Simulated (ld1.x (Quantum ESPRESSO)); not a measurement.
**osmium: excitation energies, all-electron against TM**

ld1.x (Quantum ESPRESSO) 7.5 input, shortened:

```
&input
   title='Os', zed=76., rel=2, dft='PW91', iswitch=3,
   config='[Xe] 4f14 5d6 6s2 6p0', rel_dist='average'
 /
 &inputp
   pseudotype=2, tm=.true., lloc=-1, rcloc=1.50,
   nlcc=.true., new_core_ps=.true., rcore=0.55
 /
3
5S  1  0   2.00   0.00  1.05  1.05  0.0
5P  2  1   6.00   0.00  1.60  1.60  0.0
5D  3  2   6.00   0.00  1.50  1.50  0.0
 &test
   configts(1)='5s2 5p6 5d6 6s2 6p0'
 /
```

Open shells are filled in proportion to 2j + 1 (rel_dist='average').

Occupied shells without a wave of their own: 6s. They enter only through the test configuration that unscreens the potential, and ld1.x also counts them in the model core charge.

Energies are relative to the spin-unpolarised reference configuration 5s2 5p6 5d6 6s2 6p0; without spin polarisation the order of configurations can differ from experiment.

ld1.x takes every shell without a wave as core, so the model core holds the 6s electrons as well and exchange and correlation see them twice. This cancels in the reference configuration, but the file is broken for other ones, and its errors say nothing about a proper core correction.

```json
{"valence configuration": "5s2 5p6 5d6 6s1 6p0", "charge": "+1", "ΔE all-electron (eV)": "9.655", "error AE − PS (meV)": "+19"}
{"valence configuration": "5s2 5p6 5d6 6s0 6p0", "charge": "+2", "ΔE all-electron (eV)": "26.654", "error AE − PS (meV)": "-147"}
{"valence configuration": "5s2 5p6 5d5 6s0 6p0", "charge": "+3", "ΔE all-electron (eV)": "55.573", "error AE − PS (meV)": "-356"}
{"valence configuration": "5s2 5p6 5d4 6s0 6p0", "charge": "+4", "ΔE all-electron (eV)": "97.113", "error AE − PS (meV)": "-592"}
{"valence configuration": "5s2 5p6 5d6 6s0 6p2", "charge": "0", "ΔE all-electron (eV)": "10.404", "error AE − PS (meV)": "+237"}
{"valence configuration": "5s1 5p6 5d6 6s2 6p0", "charge": "+1", "ΔE all-electron (eV)": "98.170", "error AE − PS (meV)": "-124"}
{"valence configuration": "5s2 5p6 5d6 6s1 6p1", "charge": "0", "ΔE all-electron (eV)": "5.034", "error AE − PS (meV)": "+121"}
```

Timing: the calculation behind this took 2.6 s of wall time on one thread (processor not recorded).
